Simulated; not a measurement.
All-electron atom: Lr LIV in [Ar] 3d10 4s2 4p4 4d10 4f4 5d2 (not the ground configuration).

All-electron calculation, scalar-relativistic Kohn-Sham, LDA (Slater exchange, Perdew-Wang correlation), spin-polarised, spherical densities, finite nucleus; open shells are filled with parallel spins first (spin-orbit coupling, left out, can overturn this in heavy ions); Fermi nuclear charge, rms radius 5.95 fm (estimated from 0.836 A^(1/3) + 0.57 fm). Program: a radial shooting solver on a logarithmic mesh with Libxc functionals.

Energy parts (eV):
part                       energy
total                  -962965.08
kinetic                1208996.32
electron-nucleus      -2364656.96
Hartree                 204928.32
exchange-correlation    -12232.76

Orbitals (lengths in bohr, moments of r in powers of bohr; <r^-3> diverges for s and p1/2):
orbital  occ.  eigenvalue (eV)  <r^-3>  <1/r>
1s up       1        -156347.2       -  152.9
1s down     1        -156343.8       -  152.9
2s up       1        -32744.76       -  36.13
2s down     1        -32740.94       -  36.13
2p up       3        -26507.54   78140  28.00
2p down     3        -26503.20   78150  28.00
3s up       1        -10484.98       -  13.21
3s down     1        -10473.55       -  13.22
3p up       3        -8787.104   20140  10.98
3p down     3        -8774.647   20180  10.99
3d up       5        -7580.379    1989  10.03
3d down     5        -7569.608    1993  10.03
4s up       1        -4529.215       -  6.117
4s down     1        -4509.863       -  6.111
4p up       3        -3934.330    6505  5.280
4p down     1        -3915.903    6485  5.273
4d up       5        -3460.594   628.5  4.845
4d down     5        -3442.296   626.6  4.838
4f up       4        -3044.858   155.7  4.549
4f down     0        -3025.407   155.9  4.548
5s up       0        -2477.646       -  3.359
5s down     0        -2461.320       -  3.361
5p up       0        -2223.052    2685  2.995
5p down     0        -2206.619    2686  2.994
5d up       2        -2007.387   263.1  2.781
5d down     0        -1991.192   263.1  2.779

The highest occupied level is 5d up at -2007.4 eV. The configuration is held as typed, so some empty levels lie below it. The spin density at the nucleus is -406.1 e/bohr^3 (1s -212.0, 2s -40.9, 3s -348.4, 4s 195.3). The electron density at the nucleus is 1.771e+07 e/bohr^3 (large components only). Summed over all electrons, <r^2> = 2.534 bohr^2, which gives a Langevin (diamagnetic) susceptibility term of -2.01 x 10^-6 cm^3/mol.

Run time: the calculation behind this took 0.3 s (wall time) on one thread (processor not recorded).
